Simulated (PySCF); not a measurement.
Compound: CH₈O₂PSi₃ (doublet state).
Structure used (GFN2-xTB), in Å, numbered top down from 1:
```xyz
15
CH8O2PSi3 angstrom
O      0.6038   -1.1510   -1.6449
C      1.6546   -0.5679   -1.6132
O      2.2139    0.1037   -0.6889
Si     1.6483    0.4552    0.8847
P     -0.5436    0.2895    0.9933
Si    -1.2170    1.7345   -0.5651
Si    -1.0401   -1.7597    0.1530
H      2.3074   -0.5410    1.7182
H      2.1714    1.8063    1.0037
H     -2.6770    1.6878   -0.5306
H     -0.7124    3.0483   -0.1609
H     -0.7354    1.4312   -1.9147
H     -2.0326   -2.1944    1.1549
H      0.0989   -2.6605    0.2946
H     -1.7447   -1.6741   -1.1174
```

The hyperfine couplings belong to this conformer and change with its torsions.

Identity: `O=[C]O[SiH2]P([SiH3])[SiH3]` [radical].

The calculation used UKS B3LYP, pcH-1 on C H O P Si, non-relativistic, mean-field spin-orbit, GIAO in PySCF. The structure is a single GFN2-xTB conformer in the gas phase; no vibrational or solvent corrections. A GFN2-xTB geometry isn't a minimum of the functional, and hyperfine couplings can be far from their values at a DFT geometry. The SCF solution wasn't tested for stability.

Q: Where do the isotropic ENDOR lines of H8/H9, H10 (×6), Si4, Si6/Si7 and P5 fall at 344.7 mT, to first order?

A: For S = 1/2 in fast tumbling each set of equivalent nuclei gives two lines, ν± = |νn ± a/2| to first order, with νn = g_N μN B/h and μN/h = 7.62259 MHz/T.

| nuclei | isotope | g_N | νn (MHz) | a_iso (MHz) | lower line (MHz) | upper line (MHz) |
| --- | --- | --- | --- | --- | --- | --- |
| H8/H9 | 1H | 5.5857 | 14.68 | 2.67 | 13.34 | 16.01 |
| H10 (×6) | 1H | 5.5857 | 14.68 | 2.59 | 13.38 | 15.97 |
| Si4 | 29Si | -1.1106 | 2.92 | -23.16 | 8.66 | 14.50 |
| Si6/Si7 | 29Si | -1.1106 | 2.92 | -3.84 | 1.00 | 4.84 |
| P5 | 31P | 2.2632 | 5.95 | -2.93 | 4.48 | 7.41 |

The rows for 29Si, of low natural abundance, apply to labelled samples.

Q: Which pairs are centred on the nuclear Larmor frequency, and which on half the coupling?

A: Centred on νn, since |a| < 2νn: H8/H9, H10 (×6), Si6/Si7 and P5. Centred on |a|/2 and split by 2νn: Si4.

Means are taken over nuclei equivalent by connectivity, which assumes that they swap fast. The six 1H nuclei of mean +2.6 MHz run from -0.4 to 8.2 MHz in the frozen geometry.

Run time: the PySCF run behind this (15 atoms in its input) took 2.1 min (wall time) on one thread of Arm Neoverse V1, with a peak memory of 1.1 GiB. The host was shared with other jobs.
